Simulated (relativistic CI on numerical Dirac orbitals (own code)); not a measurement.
**Cf2+ (5f10) in a crystal field**

Calculated by Dirac-Coulomb-Breit CI, separate exchange-only KLI orbitals for each configuration, QED by a radiative potential, valence Slater integrals scaled by 0.75, one configuration in a parametric crystal field (own radial code).

Field parameters in Wybourne normalisation; cubic f-shell fields have B⁴₄ = √(5/14) B⁴₀ and B⁶₄ = −√(7/2) B⁶₀. The field is a parameter set, without covalency.

S and J are read from ⟨S²⟩ = S(S + 1) and ⟨J²⟩ = J(J + 1) of each level; they are not fictitious spins.

D3d, B20 = 2810, B40 = 260, B43 = -2950, B60 = 240, B63 = -350, B66 = -490 cm⁻¹, the lowest 16 levels:

```
E (cm⁻¹)  Degeneracy  Irrep     S     J
     0.0           2      E  1.80  7.99
     106           2      E  1.79  7.99
     156           1     A1  1.79  7.99
     212           1     A2  1.79  7.99
     308           2      E  1.78  7.99
     393           2      E  1.78  7.99
     409           1     A1  1.78  7.99
     603           2      E  1.77  7.99
     606           1     A1  1.77  7.99
     608           1     A2  1.77  7.99
     610           2      E  1.77  7.99
    8993           2      E  1.86  6.79
    9036           1     A1  1.77  6.45
    9076           1     A2  1.82  6.63
    9190           2      E  1.82  6.66
    9303           2      E  1.86  6.82
```

Oh, B40 = 3920, B60 = 260 cm⁻¹, the lowest 10 levels:

```csv
E (cm⁻¹),Degeneracy,Irrep,S,J
0.0,2,E,1.79,7.99
6.9,3,T1,1.79,7.99
21.5,1,A1,1.79,7.99
362,3,T1,1.78,7.99
377,3,T2,1.78,8.00
461,2,E,1.77,7.99
466,3,T2,1.77,7.99
9011,3,T1,1.84,6.72
9053,3,T2,1.77,6.45
9215,3,T2,1.76,6.44
```

Oh, B40 = 2270, B60 = 600 cm⁻¹, the lowest 16 levels:

| E (cm⁻¹) | Degeneracy | Irrep | S | J |
| --- | --- | --- | --- | --- |
| 0.0 | 2 | E | 1.79 | 8.00 |
| 24.5 | 3 | T1 | 1.79 | 8.00 |
| 140 | 1 | A1 | 1.79 | 8.00 |
| 313 | 3 | T1 | 1.78 | 8.00 |
| 337 | 3 | T2 | 1.78 | 8.00 |
| 412 | 2 | E | 1.78 | 8.00 |
| 479 | 3 | T2 | 1.77 | 8.00 |
| 9013 | 3 | T1 | 1.81 | 6.60 |
| 9129 | 3 | T2 | 1.84 | 6.72 |
| 9271 | 2 | E | 1.86 | 6.80 |
| 9276 | 3 | T2 | 1.85 | 6.76 |
| 9322 | 1 | A2 | 1.90 | 7.00 |
| 9373 | 3 | T1 | 1.90 | 6.99 |
| 9493 | 3 | T2 | 1.56 | 5.68 |
| 9594 | 3 | T1 | 1.43 | 5.09 |
| 9674 | 2 | E | 1.45 | 5.25 |

C2v, B20 = 1000, B22 = -290, B40 = 600, B42 = 550, B44 = 930, B60 = -1030, B62 = 440, B64 = 440, B66 = 770 cm⁻¹, the lowest 16 levels:

```tsv
E (cm⁻¹)	Degeneracy	S	J
0.0	1	1.79	8.00
20.6	1	1.79	8.00
26.8	1	1.79	8.00
62.7	1	1.79	8.00
97.2	1	1.79	8.00
153	1	1.79	8.00
172	1	1.79	8.00
191	1	1.78	8.00
242	1	1.78	8.00
270	1	1.78	8.00
273	1	1.78	8.00
293	1	1.78	8.00
299	1	1.78	8.00
417	1	1.78	8.00
442	1	1.77	8.00
487	1	1.77	8.00
```

D3d, B20 = 3440, B40 = 1210, B43 = -2020, B60 = 1120, B63 = 140, B66 = -1030 cm⁻¹, the lowest 16 levels:

```csv
E (cm⁻¹),Degeneracy,Irrep,S,J
0.0,2,E,1.80,8.00
269,1,A1,1.79,7.99
278,2,E,1.79,7.99
357,2,E,1.79,7.99
425,1,A2,1.78,7.99
432,1,A1,1.78,7.99
436,2,E,1.78,7.99
703,1,A2,1.77,7.99
713,2,E,1.77,7.99
755,2,E,1.77,7.99
782,1,A1,1.77,7.99
9021,2,E,1.86,6.77
9169,1,A1,1.78,6.48
9199,1,A2,1.83,6.68
9308,2,E,1.76,6.42
9333,1,A2,1.75,6.37
```

The next free-ion level lies 9014 cm⁻¹ above the lowest; the field splits the ground level into components whose J stays near 8 as long as their spread is small against that gap.

Levels of this model without a field, named by their leading LS term (the scale mimics covalency, so terms lie below those of the real free ion): ⁵I8 0, ⁵I7 9014, ³G5 9338, ³D2 11273, ⁵I6 11360, ⁵F4 15168, ⁵F4 16094, ⁵I5 16174 cm⁻¹.
